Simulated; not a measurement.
Consider the formal exchange of groups at a C–Si bond: `CO[SiH](C#N)OC` + `[F][SnH]([Cl])[Cl]` → `N#[C][Sn]([F])([Cl])[Cl]` + `CO[SiH2]OC`.

Program: an electronic-structure code. Geometries: PBE0-D4/def2-TZVP. ΔE: electronic, gas phase. CBS: MP2 limit from def2 TZ/QZ plus the TZ coupled-cluster correction, frozen cores. def2 core potentials past Kr. For Sn outer-core shells are correlated without core-valence functions, which leaves a few kJ/mol of doubt a bond. One conformer a species, not always the lowest.

`CO[SiH](C#N)OC`:

Cartesian coordinates in Å:
```
C -0.558 -2.395 -1.046
O -0.917 -1.087 -0.648
Si -0.033 -0.117 0.292
C 1.651 0.103 -0.479
N 2.699 0.233 -0.940
O -0.785 1.310 0.330
C -0.299 2.477 0.961
H 0.373 -2.392 -1.621
H -1.359 -2.782 -1.677
H -0.442 -3.057 -0.182
H 0.214 -0.679 1.639
H -1.040 3.264 0.822
H 0.647 2.801 0.516
H -0.152 2.319 2.034
```

`[F][SnH]([Cl])[Cl]`:

Cartesian coordinates in Å:
```
F 0.413 0.375 1.799
Sn 0.124 -0.095 -0.020
Cl -1.972 -1.021 -0.087
Cl 0.090 1.889 -1.168
H 1.345 -1.148 -0.523
```

`N#[C][Sn]([F])([Cl])[Cl]`:

```xyz
6

N    -0.003    1.188    2.436
C     0.022    0.682    1.403
Sn    0.027   -0.229   -0.470
F     1.839   -0.466   -0.951
Cl   -0.940    1.108   -2.033
Cl   -0.946   -2.283   -0.386
```

`CO[SiH2]OC`:

Cartesian coordinates in Å:
```
C -0.644 1.617 -1.240
O 0.208 0.495 -1.289
Si 1.170 0.037 -0.046
O 0.340 -0.478 1.267
C -0.440 -1.652 1.282
H -0.136 2.494 -0.821
H -0.960 1.854 -2.257
H -1.534 1.412 -0.636
H 1.992 -1.063 -0.603
H 1.961 1.189 0.447
H -0.660 -1.905 2.321
H 0.089 -2.495 0.823
H -1.386 -1.505 0.750
```

| species | CCSD(T)/CBS(def2) energy (Eh) |
| --- | --- |
| `CO[SiH](C#N)OC` | -612.56270 |
| `[F][SnH]([Cl])[Cl]` | -1234.09211 |
| `N#[C][Sn]([F])([Cl])[Cl]` | -1326.22933 |
| `CO[SiH2]OC` | -520.40828 |

Q: Work out ΔE.

A: ΔE = (-1326.22933) + (-520.40828) − (-612.56270) − (-1234.09211) = 0.01720 Eh = +45.2 kJ/mol.

Largest T1 diagnostic among the species: 0.013.

In def2-TZVPP, CCSD(T) changes the Hartree–Fock value by −11.5 kJ/mol (the triples alone add −2.4 kJ/mol) and MP2 changes it by −11.4 kJ/mol.

Wall times of runs on species here (5 to 14 atoms): PBE0-D4/def2-TZVPP single point (4 runs), 2.8 to 3.7 s each on 2 to 4 threads, plus one NVIDIA H100 GPU for one of the runs; PBE0-D4/def2-TZVP relaxation (4 runs), 19 to 53 s each on 2 to 4 threads, plus one NVIDIA H100 GPU for one of the runs; PBE0-D4/def2-TZVP vibrational analysis (3 runs), 99 s to 3.4 min each on 2 to 4 threads; CCSD(T)/def2-TZVPP single point (4 runs), 11 s to 2.6 min each on 2 to 4 threads, plus one NVIDIA H100 GPU for one of the runs. They ran on various AMD EPYC, Arm Neoverse and Intel Xeon processors (where recorded). Some hosts and some GPUs were shared, so the times are rough. The program was a development build.
